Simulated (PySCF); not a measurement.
Several orderings of computed values.

All species are isolated and taken at one optimised geometry, non-relativistic unless stated. Electronic properties by PySCF.

The conformers computed, where there is a choice (atom-mapped SMILES and torsion angles):
- `[S:1]=[CH:2][CH2:3][C:4]1=[CH:5][CH:6][NH:7][CH:8]=[CH:9]1`: S1–C2–C3–C4 -93°, C2–C3–C4–C5 86°
- `[O:1]=[CH:2][C:3]1=[CH:4][CH:5][CH2:6][CH:7]=[C:8]1[F:9]`: O1–C2–C3–C4 0°
- `[CH2+:1][CH:2][C:3]1=[N:4][CH2:5][C:6]([SiH3:7])=[CH:8]1`: C1–C2–C3–N4 0°
- `[S:1]=[CH:2][CH2:3][C:4]1[CH:5]=[CH:6][N:7]=[CH:8][CH2:9]1`: S1–C2–C3–C4 82°, C2–C3–C4–C5 89°
- `[SiH3:1][O:2][Si:3]([SiH3:4])[CH:5]1[CH2:6][CH2:7]1`: Si1–O2–Si3–Si4 84°, O2–Si3–C5–C6 -35°
- `[SiH3:1][O:2][SiH2:3][CH2:4][Si:5]1[CH2:6][CH2:7]1`: O2–Si3–C4–Si5 61°, Si3–C4–Si5–C6 -57°
- `[CH2:1][N:2]([CH3:3])[SiH2:4][NH:5][C:6]([CH3:7])=[O:8]`: C1–N2–Si4–N5 38°, N2–Si4–N5–C6 177°, Si4–N5–C6–C7 -178°

(1) Rank by smallest rotational constant, highest first (GFN2-xTB).
A. `F/C(=C(/C)[C]=C)C#N` [radical]
B. `O=CC1=C[CH]CC=C1F` [radical]
C. `[CH2+][CH]C1=NCC([SiH3])=C1` [radical]
D. `S=CCC1=C[CH]NC=C1` [radical]

(2) By how much do the two ends of that ranking differ?

(3) Rank by isotropic g value, highest first (unrestricted B3LYP/pcH-1, mean-field spin–orbit at GFN2-xTB geometries).
A. `[SiH3]O[Si]([SiH3])C1CC1` [radical]
B. `[C]1(CC=NC=C1)CC=S` [radical]
C. `[CH2]N(C)[SiH2]NC(C)=O` [radical]
D. `C([SiH2]O[SiH3])[Si]1CC1` [radical]

Results:

(1) A (1.054 GHz), B (0.948 GHz), D (0.802 GHz), C (0.750 GHz).

(2) By 0.304 GHz, between `C=[C]/C(C)=C(\F)C#N` [doublet state] and `[CH2+][CH]C1=NCC([SiH3])=C1` [charge +1 and doublet state].

(3) B (2.00701), D (2.00509), C (2.00288), A (2.00273).

Timing: 8 timed runs behind this (inputs of 13 to 19 atoms) took 46 s to 3.1 min of wall time each (median 2.3 min), on one thread of various Arm Neoverse processors. The hosts were shared with other jobs.
